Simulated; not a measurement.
This geometry of C2H4AlNO (9 atoms, charge 0, multiplicity 1) is a first-order saddle point.

Level of theory: RHF/6-31G.

```xyz
9
Properties=species:S:1:pos:R:3
N 0.677 0.477 -1.536
C 0.133 0.087 -0.311
C -1.074 -0.431 -0.016
Al -0.457 -0.448 1.818
O 0.934 0.238 0.847
H 1.456 -0.071 -1.836
H 0.854 1.456 -1.617
H -1.839 -0.631 -0.731
H -0.596 -0.722 3.365
```

Task: Which two structures does it join? (They come from a converged band through this point; their orientation in space is the band's.)

Result: No bond is made or broken. The dihedral H7–N1–C2–O5 goes from 0 to -180°. The two ends are copies of one structure, up to a mirror image or an exchange of like atoms.

Image 0:

```xyz
9
Properties=species:S:1:pos:R:3
N 0.773 0.560 -1.400
C 0.195 0.131 -0.270
C -0.908 -0.659 -0.028
Al -0.524 -0.412 1.811
O 0.800 0.544 0.902
H 0.415 0.318 -2.290
H 1.579 1.133 -1.339
H -1.533 -1.094 -0.774
H -0.709 -0.567 3.370
```

Image 6:

```xyz
9
Properties=species:S:1:pos:R:3
N 0.773 0.560 -1.400
C 0.195 0.131 -0.270
C -0.907 -0.659 -0.028
Al -0.524 -0.413 1.810
O 0.799 0.544 0.902
H 1.579 1.133 -1.338
H 0.415 0.318 -2.290
H -1.534 -1.094 -0.773
H -0.708 -0.567 3.370
```

Task: How far does it lie above each of them?

Result: 62.1 kJ/mol above the first and 62.1 kJ/mol above the second. This is the barrier of this one path; another mechanism may lie lower. Limits of this set-up: no polarisation functions.

Run time: 2 min on 1 thread of Arm Neoverse N1, with other jobs on the host, peak memory 0.11 GiB.
